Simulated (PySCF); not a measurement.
Some computed properties have been withheld. Give your best values.

fac-W(CNMe)3(CO)3, C9H9N3O3W (singlet state).
SMILES: `C[N+]#[C-]->[W](<-[C-]#[O+])(<-[C-]#[O+])(<-[C-]#[O+])(<-[C-]#[N+]C)<-[C-]#[N+]C`

| property | level | value |
| --- | --- | --- |
| rotational constants A, B, C | PBE0-D3(BJ)/def2-SVP | 0.343, 0.342, 0.324 GHz |
| dipole moment | wB97X-D/def2-SVPD | ? |
| HOMO energy | wB97X-D/def2-SVPD | -6.67 eV |
| LUMO energy | wB97X-D/def2-SVPD | ? |
| lowest singlet excitation | TDDFT wB97X-D/def2-SVPD | 3.40 eV (365 nm, f = 0.000 summed over 2 states within 0.01 eV) |
| strongest line among the 10 lowest singlet transitions | TDDFT wB97X-D/def2-SVPD | S7/S8 at 3.96 eV (313 nm, f = 0.078 summed over these states) |
| lowest triplet excitation (Tamm–Dancoff) | TDA wB97X-D/def2-SVPD | ? |
| static isotropic polarisability | wB97X-D/def2-SVPD | ? |
| 13C chemical shifts (computed TMS as zero) by class | GIAO PBE0/pcSseg-1 (def2-TZVP on W) | 218.1 (3 C), 177.8 (3 C), 26.5 (3 C) ppm |
| 1H chemical shifts (computed TMS as zero) by class | GIAO PBE0/pcSseg-1 (def2-TZVP on W) | 3.24 (9 H) ppm |

Gas-phase values; electronic properties from PySCF, density fitting. Geometry: PBE0-D3(BJ)/def2-SVP; no solvent or vibrations. Atoms past krypton carry effective core potentials; spin–orbit coupling is left out. Atoms bound to W lack the heavy atom's spin–orbit term in their shielding, so their NMR values are less reliable. NMR classes are plain means over equivalent atoms (diastereotopic ones count apart unless rotation or inversion swaps them), as if these changed places fast; in this geometry the members of some classes differ.

Question: Give the dipole moment.

Answer: 9.92 D.

Question: Give the lowest triplet excitation (Tamm–Dancoff).

Answer: 3.24 eV.

Question: Give the static isotropic polarisability.

Answer: 225.1 au.

Question: The LUMO energy?

Answer: 1.29 eV.

The vertical singlet–triplet gap S1 − T1 is 0.16 eV (TDDFT singlet less Tamm–Dancoff triplet). In atomic units the dipole is 3.90 e·bohr (1 au = 2.5417 D). No computed singlet falls in the visible range (750 to 380 nm, 1.65 to 3.26 eV); S1 lies 0.14 eV above its blue end.

For the geometry optimisation (PBE0-D3(BJ)/def2-SVP), the run took 6.0 min wall, 14 min CPU on 2 threads, Intel Xeon Platinum 8488C (x86_64), shared host with 96 logical CPUs at a one-minute load of 48, and the process peaked at 2.4 GiB of memory.
